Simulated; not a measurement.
Gas-phase electronic energies from the program, PBE0-D4/def2-TZVP geometries. CCSD(T)/CBS is the MP2 limit (def2-TZVPP, def2-QZVPP) plus CCSD(T) − MP2 in def2-TZVPP, frozen cores. This one scheme is used for every species. One conformer a species, not always the lowest.

`BCBCl` + `OCC(F)(F)F` → `FC(F)(F)COBCl` + `BC`  (ligand exchange at a B–C bond)

`BCBCl`:

```xyz
9

B    -1.197    0.447    0.366
C    -0.171   -0.600   -0.149
B     1.232    0.057   -0.148
Cl    2.065    0.413   -1.645
H    -1.077    0.907    1.465
H    -2.102    0.817   -0.321
H    -0.105   -1.338    0.669
H    -0.438   -1.073   -1.093
H     1.793    0.370    0.856
```

`OCC(F)(F)F`:

```xyz
9

O    -1.383    0.694    0.468
C    -0.605   -0.374    0.020
C     0.872   -0.039    0.001
F     1.347    0.252    1.211
F     1.107    1.025   -0.787
F     1.579   -1.066   -0.484
H    -1.292    1.424   -0.151
H    -0.750   -1.205    0.712
H    -0.873   -0.711   -0.989
```

`FC(F)(F)COBCl`:

```xyz
11

F     1.976    1.655   -0.152
C     0.855    1.143    0.369
F     0.102    2.151    0.801
F     1.193    0.404    1.429
C     0.150    0.311   -0.683
O    -1.032   -0.227   -0.156
B    -1.129   -1.533    0.146
Cl   -2.620   -2.104    0.851
H     0.844   -0.465   -1.017
H    -0.098    0.966   -1.520
H    -0.240   -2.301   -0.067
```

`BC`:

Z-matrix (Å, degrees):
```
C
B 1 1.548
H 1 1.091 2 115.2
H 1 1.105 2 103.3 3 -114.8
H 1 1.091 2 115.2 3 130.4
H 2 1.199 1 120.9 3 -157.0
H 2 1.199 1 120.9 3 26.7
```

```json
{"species": "`BCBCl`", "CCSD(T)/CBS(def2) energy (Eh)": "-550.44841"}
{"species": "`OCC(F)(F)F`", "CCSD(T)/CBS(def2) energy (Eh)": "-452.45922"}
{"species": "`FC(F)(F)COBCl`", "CCSD(T)/CBS(def2) energy (Eh)": "-937.11728"}
{"species": "`BC`", "CCSD(T)/CBS(def2) energy (Eh)": "-65.83255"}
```

(1) Work out ΔE.

Largest T1 diagnostic among the species: 0.012.

Results:

(1) ΔE = (-937.11728) + (-65.83255) − (-550.44841) − (-452.45922) = -0.04220 Eh = -110.8 kJ/mol.

At CCSD(T), def2-SVP lies −16.9 kJ/mol from the extrapolated value and def2-TZVPP −2.6 kJ/mol. In def2-TZVPP, CCSD(T) changes the Hartree–Fock value by +9.7 kJ/mol (the triples alone add +0.8 kJ/mol) and MP2 changes it by +10.8 kJ/mol. Leaving LDA and LC-ωPBE aside and taking each functional with its dispersion term where it has one, the values, not all of them listed here, spread over 14.6 kJ/mol, from CAM-B3LYP-D4 to revPBE-D4. LDA lies −3.7 kJ/mol from PBE without D4.

Wall times of runs on species here (7 to 11 atoms): revPBE-D4/def2-TZVPP single point (4 runs), 0.6 to 6 s each on 2 to 4 threads, plus one NVIDIA H100 GPU for one of the runs; CCSD(T)/def2-SVP single point (4 runs), 0.81 to 8 s each on 2 to 4 threads, plus one NVIDIA H100 GPU for one of the runs; CCSD(T)/def2-QZVPP single point, 6.5 s on one NVIDIA H100 GPU, with 2 threads; CCSD(T)/def2-TZVPP single point (4 runs), 7 s to 2.6 min each on 2 to 4 threads, plus one NVIDIA H100 GPU for one of the runs. They ran on AMD EPYC 9R45 or Arm Neoverse V1 (where recorded). Some hosts and some GPUs were shared, and the program was a development build.
